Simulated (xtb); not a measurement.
The aim was a calculation of thienothiophene (C6H4S2), singlet, at a GFN2-xTB geometry with GFN2-xTB in xtb 6.7.1.

xtb was given this input:
```
$ xtb mol.xyz --gfn 2 --chrg 1 --uhf 0 --json

# file mol.xyz
12

C      2.22003131    -0.07797162     0.44942758
C      1.63481759     0.09787413    -0.76183178
C      0.22889463     0.09082685    -0.64938130
S     -1.09106418     0.25587010    -1.75177317
C     -2.22003131     0.07797162    -0.44942758
C     -1.63481759    -0.09787413     0.76183178
C     -0.22889463    -0.09082685     0.64938130
S      1.09106418    -0.25587010     1.75177317
H      3.26754805    -0.11651960     0.67385468
H      2.17150947     0.22543816    -1.68349378
H     -3.26754805     0.11651960    -0.67385468
H     -2.17150947    -0.22543816     1.68349378
```

What the program printed (banner, timings and long lists left out):

```
   ID    Z sym.   atoms
    1    6 C      1-3, 5-7
    2   16 S      4, 8
    3    1 H      9-12

           -------------------------------------------------
          |                Calculation Setup                |
           -------------------------------------------------

           -------------------------------------------------
          |                 G F N 2 - x T B                 |
           -------------------------------------------------

          ...................................................
          :                      SETUP                      :
          :.................................................:
          :  # basis functions                  48          :
          :  # atomic orbitals                  46          :
          :  # shells                           22          :
          :  # electrons                        39          :
          :  max. iterations                   250          :
          :  Hamiltonian                  GFN2-xTB          :
          :  restarted?                      false          :
          :  GBSA solvation                  false          :
          :  PC potential                    false          :
          :  electronic temp.          300.0000000     K    :
          :  accuracy                    1.0000000          :
          :  -> integral cutoff          0.2500000E+02      :
          :  -> integral neglect         0.1000000E-07      :
          :  -> SCF convergence          0.1000000E-05 Eh   :
          :  -> wf. convergence          0.1000000E-03 e    :
          :  Broyden damping             0.4000000          :
          :  net charge                          1          :
          :  unpaired electrons                  0          :
          ...................................................

 iter      E             dE          RMSdq      gap      omega  full diag
   1    -21.1669164 -0.211669E+02  0.431E+00    3.08       0.0  T
   2    -21.1712799 -0.436353E-02  0.362E+00    3.30       1.0  T
   3    -21.1796539 -0.837402E-02  0.201E+00    3.16       1.0  T
   4    -21.1806768 -0.102283E-02  0.719E-01    3.30       1.0  T
   5    -21.1843690 -0.369226E-02  0.320E-01    3.25       1.0  T
   6    -21.1846322 -0.263225E-03  0.863E-02    3.25       1.0  T
   7    -21.1846783 -0.460432E-04  0.305E-02    3.26       1.0  T
   8    -21.1846789 -0.663646E-06  0.907E-03    3.26       3.2  T
[...]
         :: total energy             -20.878596055435 Eh    ::
[...]
     9   1 H        0.926     0.120     1.615     1.987
    10   1 H        0.926     0.116     1.647     2.007
    11   1 H        0.926     0.120     1.615     1.987
    12   1 H        0.926     0.116     1.647     2.007

 Mol. C6AA /au·bohr⁶  :       3554.537869
 Mol. C8AA /au·bohr⁸  :     120965.594843
 Mol. α(0) /au        :         98.305999

Wiberg/Mayer (AO) data.
largest (>0.10) Wiberg bond orders for each atom

 ---------------------------------------------------------------------------
     #   Z sym  total        # sym  WBO       # sym  WBO       # sym  WBO
 ---------------------------------------------------------------------------
     1   6 C    3.942 --     2 C    1.511     8 S    1.312     9 H    0.958
     2   6 C    3.949 --     1 C    1.511     3 C    1.283    10 H    0.951
     3   6 C    3.947 --     7 C    1.373     2 C    1.283     4 S    1.099
     4  16 S    2.790 --     5 C    1.312     3 C    1.099     8 S    0.127
     5   6 C    3.942 --     6 C    1.511     4 S    1.312    11 H    0.958
     6   6 C    3.949 --     5 C    1.511     7 C    1.283    12 H    0.951
     7   6 C    3.947 --     3 C    1.373     6 C    1.283     8 S    1.099
     8  16 S    2.790 --     1 C    1.312     7 C    1.099     4 S    0.127
     9   1 H    0.985 --     1 C    0.958
    10   1 H    0.986 --     2 C    0.951
    11   1 H    0.985 --     5 C    0.958
    12   1 H    0.986 --     6 C    0.951
 ---------------------------------------------------------------------------

Topologies differ in total number of bonds
Writing topology from bond orders to xtbtopo.mol

molecular dipole:
                 x           y           z       tot (Debye)
 q only:       -0.000      -0.000       0.000
   full:       -0.000      -0.000       0.000       0.000
molecular quadrupole (traceless):
                xx          xy          yy          xz          yz          zz
 q only:        9.925      -0.730     -11.722       4.159      -1.989       1.798
  q+dip:       12.644      -0.598     -13.367       3.032      -2.064       0.723
   full:       11.660      -0.587     -11.309       3.092      -1.610      -0.351

           -------------------------------------------------
          | TOTAL ENERGY              -20.878596055435 Eh   |
          | GRADIENT NORM               0.051142179682 Eh/α |
          | HOMO-LUMO GAP               3.261151988195 eV   |
           -------------------------------------------------

normal termination of xtb
```

Q: Diagnose this run.

A: The charge was typed as 1. The run ends without an error, but with the wrong result: -20.87860 Eh against -21.35413 Eh for the correct input (298.4 kcal/mol). Signs: gap 3.26 eV in place of 3.20 eV; gradient norm 0.051 Eh/bohr in place of 0.000 Eh/bohr. Mend: --chrg 0.
```diff
-$ xtb mol.xyz --gfn 2 --chrg 1 --uhf 0 --json
+$ xtb mol.xyz --gfn 2 --chrg 0 --uhf 0 --json
```
